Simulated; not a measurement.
Geometry optimisation, DFT PBE, scalar-relativistic, plane waves, PAW.

Input file:

```yaml
crystal:
  lattice:
    - [8.004449, 0.0, 0.0]
    - [0.0, 8.004449, 0.0]
    - [0.0, 0.0, 18.597555]
  atoms:
    - { symbol: H, position: [0.40801212, 0.0, 0.05377051] }
    - { symbol: H, position: [0.09198787, 0.0, 0.05377051] }
    - { symbol: H, position: [0.9080121, 0.0, 0.05377051] }
    - { symbol: H, position: [0.59198785, 0.0, 0.05377051] }
    - { symbol: H, position: [0.40801212, 0.49999999, 0.05377051] }
    - { symbol: H, position: [0.09198787, 0.49999999, 0.05377051] }
    - { symbol: H, position: [0.9080121, 0.49999999, 0.05377051] }
    - { symbol: H, position: [0.59198785, 0.49999999, 0.05377051] }
    - { symbol: Ge, position: [0.24999999, 0.0, 0.10186016] }
    - { symbol: Ge, position: [0.74999998, 0.0, 0.10186016] }
    - { symbol: Ge, position: [0.24999999, 0.49999999, 0.10186016] }
    - { symbol: Ge, position: [0.74999998, 0.49999999, 0.10186016] }
    - { symbol: Ge, position: [0.24999999, 0.24999999, 0.17794543] }
    - { symbol: Ge, position: [0.74999998, 0.24999999, 0.17794543] }
    - { symbol: Ge, position: [0.24999999, 0.74999998, 0.17794543] }
    - { symbol: Ge, position: [0.74999998, 0.74999998, 0.17794543] }
    - { symbol: Ge, position: [0.0, 0.24999999, 0.2540307] }
    - { symbol: Ge, position: [0.49999999, 0.24999999, 0.2540307] }
    - { symbol: Ge, position: [0.0, 0.74999998, 0.2540307] }
    - { symbol: Ge, position: [0.49999999, 0.74999998, 0.2540307] }
    - { symbol: Ge, position: [0.0, 0.0, 0.33011597] }
    - { symbol: Ge, position: [0.49999999, 0.0, 0.33011597] }
    - { symbol: Ge, position: [0.0, 0.49999999, 0.33011597] }
    - { symbol: Ge, position: [0.49999999, 0.49999999, 0.33011597] }
    - { symbol: Ge, position: [0.24999999, 0.09690689, 0.40405042] }
    - { symbol: Ge, position: [0.74999998, 0.09690689, 0.40405042] }
    - { symbol: Ge, position: [0.24999999, 0.4030931, 0.38469304] }
    - { symbol: Ge, position: [0.74999998, 0.4030931, 0.38469304] }
    - { symbol: H, position: [0.24999999, 0.4702262, 0.4622949] }
    - { symbol: H, position: [0.74999998, 0.4702262, 0.4622949] }
    - { symbol: Ge, position: [0.75606195, 0.78043725, 0.44562605] }
basis:
  ecutwfc: 420.0
kpoints:
  mp_grid: { grid: [2, 2, 1] }
hamiltonian:
  xc: pbe
  pseudopotentials: { kind: paw, paw: { folder: soft_1 } }
scf:
  occupations: { method: gaussian, width: 0.02 }
  lower_state_search: "off"
relax:
  f_tol: 0.03
  max_steps: 60
  adjacent_minimum: "off"
  constraints: [{ sites: [0, 1, 2, 3, 4, 5, 6, 7, 8, 9, 10, 11] }]
output:
  write_density: true
  write_potential: true
  elf: true
  volumetric_format: npy
```

Run as:

```bash
$ dft run input.yaml --threads 4 --pin off --max-ram 10240MiB --backend cpu --events-out ev --progress --plain --runs-dir out
```

Where does it end, and by what steps?

The forces met the threshold. Limits of this set-up: thin slab, slab without dipole correction, a typed lattice constant that wasn't relaxed here. After 11 steps the energy has fallen by 1.819 eV; Ge31 moved furthest, 1.19 Å. Joined: Ge21–Ge31 (3.39 → 2.75 Å), Ge22–Ge31 (3.45 → 2.75 Å).

```tsv
step	energy less start (eV)	largest force component (eV/Å)	accepted
0	0.0000	1.532	yes
1	-0.8785	1.017	yes
2	-1.2936	0.825	yes
3	-1.5665	0.386	yes
4	-1.7010	0.250	yes
5	-1.7450	0.211	yes
6	-1.7845	0.201	yes
7	-1.8089	0.173	yes
8	-1.7964	0.390	no
9	-1.8183	0.038	yes
10	-1.8177	0.075	no
11	-1.8194	0.011	yes
```

```xyz
31
Lattice="8.0044 0.0000 0.0000 0.0000 8.0044 0.0000 0.0000 0.0000 18.5976" Properties=species:S:1:pos:R:3
H 3.266 0.000 1.000
H 0.736 0.000 1.000
H 7.268 0.000 1.000
H 4.739 0.000 1.000
H 3.266 4.002 1.000
H 0.736 4.002 1.000
H 7.268 4.002 1.000
H 4.739 4.002 1.000
Ge 2.001 0.000 1.894
Ge 6.003 0.000 1.894
Ge 2.001 4.002 1.894
Ge 6.003 4.002 1.894
Ge 2.001 1.994 3.291
Ge 6.003 2.001 3.255
Ge 2.001 6.005 3.343
Ge 6.003 6.010 3.380
Ge -0.029 2.004 4.662
Ge 4.032 2.004 4.662
Ge 0.022 6.039 4.851
Ge 3.980 6.039 4.851
Ge 0.119 0.143 6.284
Ge 3.883 0.144 6.284
Ge 0.076 3.913 6.210
Ge 3.927 3.913 6.210
Ge 2.001 0.549 8.005
Ge 6.004 0.927 7.822
Ge 2.001 3.124 7.560
Ge 6.003 3.486 7.456
H 2.002 3.930 8.897
H 6.003 3.983 8.934
Ge 6.003 6.644 7.170
```

Whether the end is a true minimum wasn't checked by a vibrational analysis.

The run took 2.6 min on 4 threads of Arm Neoverse V2, with other jobs on the host, peak memory 4 GiB.
